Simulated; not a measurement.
Ideal-gas functions of `O=[CH][SnH]([OH])[I]` at 500 K and 1 bar, from a frequency run at PBE0-D4/def2-TZVP.

Molar mass 292.65 g/mol, point group C1 (symmetry number 1), electronic degeneracy 1, moments of inertia 191.454, 722.387, 811.421 u Å². Harmonic wavenumbers (cm⁻¹, unscaled): 48, 63, 101, 130, 198, 243, 284, 483, 539, 577, 638, 822, 888, 1341, 1798, 1955, 2872, 3870.

Use S(trans) = R[1.5 ln M + 2.5 ln T − 1.1517]; rotational temperatures θ = 24.2544 K / I; S(rot) = R[ln(√π/σ · √(T³/θAθBθC)) + 1.5]; for each mode x = 1.438777 ν̃/T, S = R[x/(eˣ − 1) − ln(1 − e⁻ˣ)] and H = RT x/(eˣ − 1); 1 cm⁻¹ = 0.0119627 kJ/mol; R = 8.31446 J/(mol·K).

Question: By hand: the entropy, in J/(mol·K).

Answer: Translation 190.4. Rotation: θ = 0.1267, 0.0336, 0.0299 K, giving 132.0. Vibration, mode by mode: 24.78, 22.52, 18.62, 16.54, 13.10, 11.46, 10.22, 6.22, 5.45, 4.99, 4.34, 2.86, 2.46, 0.87, 0.29, 0.20, 0.02, 0.00, in all 144.9. Electronic 0.0. Sum 467.3 J/(mol·K).

Question: By hand: H − E and G − E in kJ/mol, counted from the electronic energy.

Answer: Zero-point energy ½ × 16850 × 0.0119627 = 100.8; thermal vibration 32.5; translation, rotation and pV give 4 RT = 16.6. H − E = 149.9 kJ/mol, and G − E = 149.9 − 500 × 467.3/1000 = -83.8 kJ/mol.

Vibration gives 31 % of the entropy, 82.5 J/(mol·K) of it from the modes under 150 cm⁻¹: soft modes count most, and the harmonic formula is weakest for them. The sum counts one conformer and one mirror image; others add a mixing term.

Wall-clock times of runs on this molecule (8 atoms): PBE0-D4/def2-TZVP vibrational analysis, 2.5 min; PBE0-D4/def2-TZVP relaxation, 2.6 min. They ran on 4 threads of virtual AMD Turin. The hosts were shared with other jobs. The program was a development build.
